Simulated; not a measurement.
Fm57+, 43 electrons, occupied as [Kr] 4d7. All-electron calculation, scalar-relativistic Kohn-Sham, PBE, spin-polarised, spherical densities, finite nucleus; open shells are filled with parallel spins first (spin-orbit coupling, left out, can overturn this in heavy ions); Fermi nuclear charge, rms radius 5.89 fm (estimated from 0.836 A^(1/3) + 0.57 fm). Program: a radial shooting solver on a logarithmic mesh with Libxc functionals.

Local quantities along the radius. ELF = 1/(1 + alpha^2) is the electron localisation function; alpha = (tau - tau_W)/tau_unif compares the Pauli kinetic energy density with that of the uniform gas (summed over spins); r v_xc is r times the local exchange-correlation potential of spin up (hartree bohr); 4 pi r^2 rho is in e/bohr; -r V(r) is the screened charge that the Kohn-Sham potential of spin up presents (atomic units). tau is taken from the large components.

| r (bohr) | ELF | alpha | r v_xc | 4 pi r^2 rho | -r V(r) |
|---|---|---|---|---|---|
| 0.0007179 | 1.000 | 0.01663 | -0.1626 | 23.20 | 99.61 |
| 0.0009054 | 1.000 | 0.01872 | -0.1781 | 30.80 | 99.48 |
| 0.001151 | 1.000 | 0.02161 | -0.1980 | 40.80 | 99.32 |
| 0.001463 | 0.999 | 0.02560 | -0.2224 | 53.26 | 99.11 |
| 0.001845 | 0.999 | 0.03108 | -0.2504 | 67.72 | 98.86 |
| 0.002346 | 0.998 | 0.03945 | -0.2838 | 84.93 | 98.54 |
| 0.002982 | 0.997 | 0.05246 | -0.3211 | 103.5 | 98.13 |
| 0.003791 | 0.995 | 0.07381 | -0.3609 | 121.9 | 97.63 |
| 0.004781 | 0.988 | 0.1094 | -0.3998 | 136.9 | 97.04 |
| 0.006078 | 0.970 | 0.1772 | -0.4379 | 146.8 | 96.29 |
| 0.007726 | 0.912 | 0.3099 | -0.4704 | 148.5 | 95.38 |
| 0.009744 | 0.763 | 0.5577 | -0.4946 | 142.5 | 94.32 |
| 0.01239 | 0.508 | 0.9834 | -0.5129 | 133.0 | 93.01 |
| 0.01575 | 0.346 | 1.374 | -0.5322 | 129.4 | 91.45 |
| 0.02002 | 0.384 | 1.266 | -0.5906 | 141.2 | 89.63 |
| 0.02525 | 0.572 | 0.8646 | -0.7012 | 167.7 | 87.62 |
| 0.03209 | 0.730 | 0.6082 | -0.8153 | 195.1 | 85.23 |
| 0.0408 | 0.726 | 0.6144 | -0.8848 | 198.8 | 82.52 |
| 0.05145 | 0.534 | 0.9341 | -0.8983 | 176.0 | 79.62 |
| 0.06541 | 0.349 | 1.365 | -0.9081 | 156.6 | 76.39 |
| 0.08315 | 0.494 | 1.011 | -1.051 | 170.7 | 73.10 |
| 0.1057 | 0.722 | 0.6207 | -1.206 | 186.3 | 69.82 |
| 0.1333 | 0.685 | 0.6783 | -1.189 | 150.5 | 66.78 |
| 0.1695 | 0.291 | 1.560 | -1.022 | 91.08 | 63.91 |
| 0.2154 | 0.366 | 1.316 | -1.132 | 77.65 | 61.62 |
| 0.2717 | 0.764 | 0.5563 | -1.344 | 80.24 | 59.94 |
| 0.3454 | 0.771 | 0.5448 | -1.191 | 48.27 | 58.65 |
| 0.4391 | 0.438 | 1.133 | -0.7706 | 13.21 | 57.84 |
| 0.5582 | 0.046 | 4.561 | -0.6015 | 1.440 | 57.61 |
| 0.7039 | 0.001 | 35.64 | -0.2805 | 0.05892 | 57.28 |
| 0.8948 | 0.000 | 726.2 | -0.06648 | 0.0005648 | 57.07 |

On this mesh the ELF has minima near r = 0.018, 0.065, 0.19 bohr, which separate the shells, and maxima near 0.036 (0.75), 0.12 (0.74), 0.31 (0.80).

Cost: the run behind this took 0.24 s on one thread (processor not recorded).
